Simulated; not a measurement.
Results of a calculation; reference values are marked as such.
Mn3+, configuration [Ar] 3d4 (the NIST ground configuration). Code: a radial shooting solver on a logarithmic mesh with Libxc functionals. Model: scalar-relativistic Kohn-Sham, SCAN, spin-unpolarised, spherical densities, finite nucleus; meta-GGA in the generalised Kohn-Sham scheme; Fermi nuclear charge, rms radius 3.7057 fm.

X-ray form factor f0, the Fourier transform of the density (f0(0) = 22):

sin(theta)/lambda (1/angstrom)  f0 (electrons)
0.05                                    21.758
0.1                                     21.064
0.15                                    20.003
0.2                                     18.691
0.25                                    17.248
0.3                                     15.778
0.4                                     13.056
0.5                                     10.870
0.6                                      9.269
0.8                                      7.375
1                                        6.358
1.25                                     5.400
1.5                                      4.492
2                                        2.965

Run time: the calculation behind this took 0.12 s of wall time on one thread (processor not recorded).
